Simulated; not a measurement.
Reaction (ligand exchange at a Zn–C bond): `C[C](=S)[ZnH]` + H–F → `[F][ZnH]` + `CC=S`

Gas-phase electronic energies from the program, PBE0-D4/def2-TZVP geometries. CCSD(T)/CBS adds triple-zeta CCSD(T) − MP2 to the extrapolated MP2 energy (def2 sets, frozen cores). This one scheme is used for every species. Functionals use def2-TZVPP. B3LYP here is the variant with VWN-RPA as its local correlation; programs differ in this. Scalar relativity is left out up to krypton.

`C[C](=S)[ZnH]`:

```xyz
8

C     0.229   -1.182    0.319
C    -0.096    0.083   -0.376
S    -0.465    0.161   -1.965
Zn   -0.236    1.958    0.107
H     1.224   -1.106    0.773
H    -0.463   -1.329    1.156
H     0.193   -2.050   -0.345
H    -0.387    3.465    0.331
```

H–F:

```xyz
2

F    -0.255    0.093    0.372
H     0.255   -0.093   -0.372
```

`[F][ZnH]`:

Cartesian coordinates in Å:
```
F 0.632 1.494 0.392
Zn -0.031 -0.072 -0.019
H -0.601 -1.421 -0.373
```

`CC=S`:

Z-matrix (Å, degrees):
```
C
C 1 1.482
H 1 1.096 2 109.7
H 1 1.096 2 109.7 3 116.1
H 1 1.089 2 111.8 3 -122.0
S 2 1.608 1 126.2 3 122.0
H 2 1.094 1 114.7 3 -58.0
```

Problem. Is it downhill or uphill in electronic energy at CCSD(T)/CBS, and by how much? (An estimate is asked.)

Solution. The calculation gave: Downhill: ΔE = -88.0 kJ/mol.

Problem. What do these levels give: B97M-V, PBE0-D4, B3LYP-D4, r2SCANh-D4, B2PLYP, B3LYP, r2SCANh, CAM-B3LYP, CCSD/def2-SVP, MP2/def2-TZVPP, CCSD/def2-TZVPP, HF/CBS(def2)? (Best estimate.)

Solution. The calculation gave: B97M-V -97.3, PBE0-D4 -84.0, B3LYP-D4 -95.0, r2SCANh-D4 -89.9, B2PLYP -96.9, B3LYP -103.2, r2SCANh -91.2, CAM-B3LYP -105.7, CCSD/def2-SVP -101.9, MP2/def2-TZVPP -82.8, CCSD/def2-TZVPP -92.2, HF/CBS(def2) -119.9 kJ/mol.

Problem. What do rigid-rotor, harmonic-oscillator terms from PBE0-D4/def2-TZVP frequencies (298.15 K, 1 bar) make of the CCSD(T)/CBS value? (An estimate is asked.)

Solution. Computed: ΔZPE = +6.8 kJ/mol, ΔH = -84.8 kJ/mol, ΔS = 1 J/(mol·K), ΔG = -85.0 kJ/mol.

Largest T1 diagnostic among the species: 0.019.

The D4 term adds +8.2 kJ/mol with B3LYP and +4.4 kJ/mol with PBE0; it sums over pairs of atoms, weighted by their polarisabilities, and B3LYP, whose exchange is more repulsive, gets the larger term. Leaving LDA and LC-ωPBE aside and taking each functional with its dispersion term where it has one, the values, not all of them listed here, spread over 17.9 kJ/mol, from CAM-B3LYP-D4 to revPBE-D4. LDA lies +13.0 kJ/mol from PBE without D4. At CCSD(T), def2-SVP lies −8.8 kJ/mol from the extrapolated value and def2-TZVPP +1.7 kJ/mol.

Wall-clock times of runs on species here (2 to 8 atoms): CCSD(T)/def2-SVP single point (2 runs), 0.15 to 0.6 s each; PBE0-D4/def2-TZVPP single point (4 runs), 0.15 to 3.1 s each; LC-wPBE/def2-TZVPP single point (3 runs), 0.91 to 2.5 s each; r2SCANh-D4/def2-TZVPP single point (4 runs), 0.45 to 5.5 s each; CCSD(T)/def2-TZVPP single point (2 runs), 0.25 to 10 s each; PBE0-D4/def2-TZVP vibrational analysis (4 runs), 1.2 s to 1.7 min each. They ran on 2 to 4 threads of AMD EPYC 7R13 or Arm Neoverse V1 (where recorded). Some hosts were shared with other jobs. The program was a development build.
